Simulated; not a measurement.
Reactions of C2H5AlBClO, SMILES `OB[C]([AlH2])=CCl`.

Program: an electronic-structure code. Geometries: PBE0-D4/def2-TZVP. ΔE: electronic, gas phase. CCSD(T)/CBS adds triple-zeta CCSD(T) − MP2 to the extrapolated MP2 energy (def2 sets, frozen cores). This one scheme is used for every species. Double bonds are as drawn, so ΔE can hold a change between cis and trans. Functionals use def2-TZVPP. Elements past krypton have def2 core potentials. For Te outer-core shells are correlated without core-valence functions, which leaves a few kJ/mol of doubt a bond. Each species was taken in one conformer, which may not be the lowest.

| reaction | ωB97X-V (kJ/mol) | B2PLYP (kJ/mol) |
| --- | --- | --- |
| `OB/[C]([AlH2])=C\Cl` + `C=CS` → `C=CSBO` + `[AlH2]/[CH]=C/Cl` | -46 | -47 |
| `OB/[C]([AlH2])=C\Cl` + `CC(=N)S` → `CC(=N)SBO` + `[AlH2]/[CH]=C/Cl` | -44 | -44 |
| `OB/[C]([AlH2])=C\Cl` + `NCS` → `OBNCS` + `[AlH2]/[CH]=C/Cl` | -101 | -102 |
| `OB/[C]([AlH2])=C\Cl` + H₂Te → `OB[TeH]` + `[AlH2]/[CH]=C/Cl` | -23 | -27 |

(1) Give the CCSD(T)/CBS values in the same order. (Best estimate.)

Largest T1 diagnostic: 0.014, for `CC(=N)SBO`.

Results:

(1) The program gave: -47, -44, -99, -28 kJ/mol.

Wall-clock times of runs on species here (3 to 12 atoms): PBE0-D4/def2-TZVPP single point (10 runs), 0.25 to 6.5 s each; CCSD(T)/def2-TZVPP single point (10 runs), 0.75 s to 5.2 min each. They ran on 2 to 4 threads of various AMD EPYC, Arm Neoverse and Intel Xeon processors (where recorded). Some hosts were shared with other jobs. The program was a development build.
